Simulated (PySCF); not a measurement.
# A computed series [M(CH3)3]−

Computed with PySCF 2.14.0, PBE0, def2-SVP on the ligands, density fitting, scalar-relativistic core potentials, no spin-orbit coupling, vacuum. Each member is relaxed from one template within its symmetry. Distances are means of the shortest metal–ligand contacts, charges and spins Mulliken's; removal energies are rigid, with the ligand's formal charge and no counterpoise, so too large; for an anion taken off a cation in vacuum most of it is the attraction of opposite charges, and multiply charged cations can part far more cheaply with an electron moved from ligand to metal. lcecp potentials hold a fixed number of 4f electrons in the core, out of states, spins and gaps.

```csv
metal,basis on the metal,point group,M–CH3 (Å),charge on M (e),removal of one CH3 (eV),"strongest infrared band, degenerate modes summed (cm⁻¹)",unstable modes (below −25 cm⁻¹)
Tm,lcecp-0-SVP with ECP59,C3,2.635,0.60,3.72,–,3 (soft)
```

**Question.** Order these by the M–CH3 distance, lowest first.
A. Ce, lcecp-0-SVP with ECP48
B. Hg, def2-SVP with ECP60
C. Gd, lcecp-0-SVP with ECP54
D. Ra, CRENBL with ECP78
E. Sm, lcecp-0-SVP with ECP52

**Answer.** B (2.271), C (2.696), E (2.724), A (2.789), D (2.912).

**Question.** What else do they give?

**Answer.** 
```tsv
metal	basis on the metal	point group	M–CH3 (Å)	charge on M (e)	removal of one CH3 (eV)	strongest infrared band, degenerate modes summed (cm⁻¹)	unstable modes (below −25 cm⁻¹)
Ce	lcecp-0-SVP with ECP48	C3	2.789	0.76	3.46	–	3 (soft)
Sm	lcecp-0-SVP with ECP52	C3	2.724	0.69	3.58	–	3 (soft)
Gd	lcecp-0-SVP with ECP54	C3	2.696	0.69	3.63	–	3 (soft)
Hg	def2-SVP with ECP60	C3	2.271	0.33	3.60	3005	0 (lowest -24 cm⁻¹, within noise)
Ra	CRENBL with ECP78	C3	2.912	0.99	3.28	2921	0
```

From Ce to Tm the M–CH3 distance shrinks by 0.15 Å, the lanthanide contraction, and the energy to remove one CH3 rises by 0.26 eV.

Members with unstable modes aren't minima as they stand: saddle points kept by symmetry or, where the modes are soft, flat surfaces and noise. Moved off a saddle point of the template and relaxed again: Ce, Sm, Gd, Tm, Hg, Ra. One start shape was tried for each, so a minimum needn't be the lowest isomer. Oxidation states forced by the potential, rare, strongly oxidising or of another configuration in reality: [Ce(CH3)3]−, [Gd(CH3)3]−.

Timing: 24 timed runs behind this (inputs of 13 atoms) took 1.2 s to 3.5 min of wall time each (median 26 s), on 2 threads of various AMD EPYC, Arm Neoverse and Intel Xeon processors. The hosts were shared with other jobs.
